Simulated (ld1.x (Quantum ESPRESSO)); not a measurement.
**Plane-wave convergence, TM semilocal potential for cobalt (Co)**

```json
{
  "Element": "Co",
  "Generator": "ld1.x (Quantum ESPRESSO) 7.5",
  "Type": "norm-conserving Troullier–Martins (semilocal form)",
  "Functional": "PBEsol",
  "Relativity": "non-relativistic",
  "Frozen core": "[Ne]",
  "Valence charge": "17",
  "Reference configuration": "3s2 3p6 3d7 4s2 4p0",
  "Partial waves": "3s (bound): rc 0.80 bohr; 3p (bound): rc 0.75 bohr; 4f channel at 0.25 Ry: rc 1.15 bohr; 3d (bound): rc 1.55 bohr",
  "Local potential": "the d channel",
  "Core correction": "a·sin(br)/r model core inside 0.50 bohr"
}
```

Occupied shells without a wave of their own: 4s. They enter only through the test configuration that unscreens the potential, and ld1.x also counts them in the model core charge.

The pseudo-atom Hamiltonian at the reference potential is diagonalised in spherical Bessel functions j_l(qr) that vanish at 20 bohr, with q² up to the cutoff. All-electron valence levels (Ry): 3s -7.3226, 4s -0.3957, 3p -4.7758, 4p -0.0941, 3d -0.6273.

**Question.** How do the lowest levels (Ry) of each channel move with the cutoff, and are there ghosts?

**Answer.**

```tsv
cutoff (Ry)	s #1	s #2	p #1	p #2	f #1	d #1	Σ f·Δε (mRy)
8	-5.9331	-0.2841	-1.5195	-0.0079	0.1122	0.0277	27133.5
15	-6.3503	-0.3346	-2.9420	-0.0410	0.1122	0.0276	17662.4
25	-6.3986	-0.3386	-4.0504	-0.0699	0.1122	0.0274	10905.9
35	-6.6327	-0.3502	-4.5437	-0.0855	0.1122	0.0263	7447.1
50	-7.0235	-0.3758	-4.7316	-0.0927	0.1122	-0.2330	3672.2
70	-7.2386	-0.3928	-4.7554	-0.0939	0.1122	-0.5486	856.1
100	-7.2880	-0.3979	-4.7617	-0.0941	0.1122	-0.6246	177.0
140	-7.2960	-0.3983	-4.7727	-0.0944	0.1122	-0.6271	76.7
180	-7.3134	-0.3993	-4.7752	-0.0944	0.1122	-0.6272	23.4
260	-7.3213	-0.3999	-4.7755	-0.0945	0.1122	-0.6274	3.8
400	-7.3225	-0.4000	-4.7757	-0.0945	0.1122	-0.6274	0.0
```

Result: no extra level below or beside the all-electron valence levels (s, p, f, d tested); the semilocal form is local in each channel, so this says nothing of the separable form that plane-wave codes build from it; 10 mRy is reached at 230 Ry and 1 mRy at over 300 Ry.

ld1.x takes every shell without a wave as core, so the model core holds the 4s electrons as well and exchange and correlation see them twice. This cancels in the reference configuration, but the file is broken for other ones, and its errors say nothing about a proper core correction. Its largest configuration-test error is -1916 meV.

Cost: the calculation behind this needed 1.7 s on one thread (processor not recorded).
